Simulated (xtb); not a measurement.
HO, charge +1, triplet, from a rough starting geometry (a state made from the parent by changing its charge; the spin is typed, not shown lowest); GFN2-xTB in xtb.

Input for xtb:
```
$ xtb mol.xyz --gfn 2 --chrg 1 --uhf 2 --opt vtight --json

# file mol.xyz
2

O     -0.05183539    -0.00417132     0.50733830
H      0.04203115     0.01450884    -0.47163361
```

Q: Predict the main parts of the log of this xtb run.

A: 
```
   ID    Z sym.   atoms
    1    8 O      1
    2    1 H      2

           -------------------------------------------------
          |                Calculation Setup                |
           -------------------------------------------------

           -------------------------------------------------
          |                 G F N 2 - x T B                 |
           -------------------------------------------------

          ...................................................
          :                      SETUP                      :
          :.................................................:
          :  # basis functions                   5          :
          :  # atomic orbitals                   5          :
          :  # shells                            3          :
          :  # electrons                         6          :
          :  max. iterations                   250          :
          :  Hamiltonian                  GFN2-xTB          :
          :  restarted?                      false          :
          :  GBSA solvation                  false          :
          :  PC potential                    false          :
          :  electronic temp.          300.0000000     K    :
          :  accuracy                    1.0000000          :
          :  -> integral cutoff          0.2500000E+02      :
          :  -> integral neglect         0.1000000E-07      :
          :  -> SCF convergence          0.1000000E-05 Eh   :
          :  -> wf. convergence          0.1000000E-03 e    :
          :  Broyden damping             0.4000000          :
          :  net charge                          1          :
          :  unpaired electrons                  2          :
          ...................................................

 iter      E             dE          RMSdq      gap      omega  full diag
   1     -3.6997884 -0.369979E+01  0.611E+00   18.75       0.0  T
   2     -3.7002871 -0.498627E-03  0.368E+00   19.01       1.0  T
   3     -3.7004040 -0.116921E-03  0.216E-01   19.28       1.0  T
   4     -3.7004182 -0.142529E-04  0.151E-02   19.19       4.7  T
   5     -3.7004183 -0.487245E-07  0.252E-03   19.18      28.1  T
   6     -3.7004183 -0.250195E-09  0.797E-05   19.18     887.2  T
   7     -3.7004183 -0.184341E-11  0.729E-06   19.18    9696.2  T

   *** convergence criteria satisfied after 7 iterations ***

 transition dipole moment (au) for excitation:           3           4
     X       Y       Z
[...]
         :: total energy              -3.687032402689 Eh    ::
 * total energy  :    -3.6870324 Eh     change       -0.3108624E-14 Eh
 * total energy  :    -3.6887088 Eh     change       -0.1676365E-02 Eh
 * total energy  :    -3.6891536 Eh     change       -0.4448235E-03 Eh
 * total energy  :    -3.6891746 Eh     change       -0.2102564E-04 Eh
 * total energy  :    -3.6891748 Eh     change       -0.2117785E-06 Eh
 * total energy  :    -3.6891749 Eh     change       -0.5704917E-07 Eh
   *** GEOMETRY OPTIMIZATION CONVERGED AFTER 6 ITERATIONS ***
         :: total energy              -3.689174885667 Eh    ::
[...]

         #    Occupation            Energy/Eh            Energy/eV
      -------------------------------------------------------------
         1        2.0000           -1.1477467             -31.2318
         2        2.0000           -1.0326176             -28.0990
         3        1.0000           -0.9698239             -26.3903
         4        1.0000           -0.9698239             -26.3903 (HOMO)
         5                         -0.3641056              -9.9078 (LUMO)
      -------------------------------------------------------------
                  HL-Gap            0.6057183 Eh           16.4824 eV
             Fermi-level           -0.8342510 Eh          -22.7011 eV

     #   Z          covCN         q      C6AA      α(0)
     1   8 O        0.781     0.450    10.262     4.294
     2   1 H        0.781     0.550     0.287     0.843

 Mol. C6AA /au·bohr⁶  :         13.914373
 Mol. C8AA /au·bohr⁸  :        263.124345
 Mol. α(0) /au        :          5.136669

Wiberg/Mayer (AO) data.
largest (>0.10) Wiberg bond orders for each atom

 ---------------------------------------------------------------------------
     #   Z sym  total        # sym  WBO       # sym  WBO       # sym  WBO
 ---------------------------------------------------------------------------
     1   8 O    0.698 --     2 H    0.698
     2   1 H    0.698 --     1 O    0.698
 ---------------------------------------------------------------------------

Topologies differ in total number of bonds
Writing topology from bond orders to xtbtopo.mol

molecular dipole:
                 x           y           z       tot (Debye)
 q only:        0.000       0.012      -0.065
   full:        0.016       0.015      -0.227       0.580
molecular quadrupole (traceless):
                xx          xy          yy          xz          yz          zz
 q only:       -0.476       0.003      -0.488      -0.139      -0.029       0.964
  q+dip:       -0.549       0.003      -0.563      -0.159      -0.036       1.112
   full:       -0.226       0.001      -0.232      -0.064      -0.017       0.458

optimized geometry written to: xtbopt.xyz

           -------------------------------------------------
          | TOTAL ENERGY               -3.689174885667 Eh   |
          | GRADIENT NORM               0.000000320422 Eh/α |
          | HOMO-LUMO GAP              16.482432876301 eV   |
           -------------------------------------------------

normal termination of xtb
```
